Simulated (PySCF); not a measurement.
CHF2, charge +1, singlet, geometry from GFN2-xTB (a state made from the parent by changing its charge).

Here is a job for PySCF.
```python
from pyscf import gto, scf, dft

mol = gto.M(
    atom='''
F    -1.060880   -0.201912    0.010853
C     0.008967    0.418304    0.004075
F     1.051258   -0.246935   -0.015226
H     0.032794    1.529795    0.014903
''',
    basis='cc-pvdz',
    charge=1,
    spin=0,
    verbose=4,
)

mf = dft.RKS(mol)
mf.xc = 'wb97x_v'
mf.kernel()
mf.analyze()
```

Problem. What does this run give for the HOMO-LUMO gap, HOMO energy, nuclear repulsion energy?

Solution. 
```yaml
HOMO-LUMO gap: 15.41 eV
HOMO energy: -23.81 eV
nuclear_repulsion_energy: 74.0088 Eh
```

Problem. Roughly what does it cost on one core?

Solution. roughly 50 core-seconds.
